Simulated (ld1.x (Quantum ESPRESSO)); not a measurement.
What one change does to a pseudopotential (Ac, TM)

ld1.x (Quantum ESPRESSO) 7.5 input, shortened:

```
&input
   title='Ac', zed=89., rel=2, dft='PBE', iswitch=3,
   config='[Rn] 5f-2 6d2 7s1 7p0', rel_dist='average'
 /
 &inputp
   pseudotype=2, tm=.true., lloc=-1, rcloc=3.55,
   nlcc=.true., new_core_ps=.true., rcore=2.00
 /
4
7S  1  0   1.00   0.00  2.75  2.75  0.0
6P  2  1   6.00   0.00  2.65  2.65  0.0
6D  3  2   2.00   0.00  4.15  4.15  0.0
5F  4  3  -2.00   0.10  3.30  3.30  0.0
 &test
   configts(1)='6p6 6d2 7s1 7p0'
 /
```

Open shells are filled in proportion to 2j + 1 (rel_dist='average').

Change: wave 7s (bound): rc 2.75 bohr becomes 7s (bound): rc 3.54 bohr.

Cutoffs: the cutoffs (Ry, on a coarse ladder) from which the occupation-weighted sum of valence levels, in a spherical-Bessel basis at the reference potential, stays within 10 and 1 mRy of its value at 400 Ry; they do not see the model core or the augmentation charge, which bear on the density cutoff. Errors are all-electron minus pseudo energies relative to the spin-unpolarised reference configuration.

Problem. How do hardness, ghosts and transferability respond?

Solution. The potential gets softer (18 Ry and 30 Ry → 15 Ry and 30 Ry); both files keep a bound ghost (s); the number of tests that count goes from 7 to 5; of the 5 tests that both files solve, the error grows in 1 and shrinks in 1 by more than 15 % and 0.3 meV (median size 5.0 → 6.0 meV). A larger radius leaves more room for a smooth pseudo-wave, so fewer plane waves are needed.

| quantity | base | changed |
| --- | --- | --- |
| cutoff, loose | 18 Ry | 15 Ry |
| cutoff, tight | 30 Ry | 30 Ry |
| loose cutoff by channel (10 mRy a level) | s 10 Ry, p 12 Ry, d 6 Ry | s 6 Ry, p 12 Ry, d 6 Ry |
| bound ghosts | s | s |
| tests counted (converged, no solver errors) | 7 of 7 | 5 of 7 |
| error for 6p6 6d1 7s2 7p0, meV [ΔE -1.75 eV] | -15 | -14 |
| error for 6p6 6d1 7s0 7p0, meV [ΔE 15.75 eV] | -3.6 | +0.9 |
| error for 6p6 6d2 7s0 7p0, meV [ΔE 5.82 eV] | -5.0 | -6.0 |
| error for 6p6 6d1 7s0 7p1, meV [ΔE 7.99 eV] | -2.4 | -2.1 |
| error for 6p6 6d1 7s0 7p2, meV [ΔE 3.96 eV] | -9.7 | -11 |
| s: phases at 4.50 bohr within 0.05 rad from the reference energy up to (Ry; the scan ends near 5) | 0.9 | 1.3 |
| p1/2: phases at 4.50 bohr within 0.05 rad from the reference energy up to (Ry; the scan ends near 5) | -0.1 | -0.1 |
| p3/2: phases at 4.50 bohr within 0.05 rad from the reference energy up to (Ry; the scan ends near 5) | 0.1 | 0.1 |
| d3/2: phases at 4.50 bohr within 0.05 rad from the reference energy up to (Ry; the scan ends near 5) | 3.5 | 3.5 |
| d5/2: phases at 4.50 bohr within 0.05 rad from the reference energy up to (Ry; the scan ends near 5) | 1.0 | 1.0 |
| f5/2: phases at 4.50 bohr within 0.05 rad from the reference energy up to (Ry; the scan ends near 5) | 0.5 | 0.5 |
| f7/2: phases at 4.50 bohr within 0.05 rad from the reference energy up to (Ry; the scan ends near 5) | 0.5 | 0.5 |

Changed file: Tests not counted: 6p6 6d1 7s1 7p0 (solver errors, printed error -10.4 eV); 6p6 6d0 7s2 7p1 (solver errors, printed error -482 eV). A true bound ghost makes a file unfit for plane-wave use even where its test errors are small: the radial tests pick states by their node count and pass the ghost by. Where a test does run into it, the solver fails or the error is huge.

Timing: of two timed runs behind this, the shorter took 2.3 s of wall time and the longer 3 s, on one thread (processor not recorded).
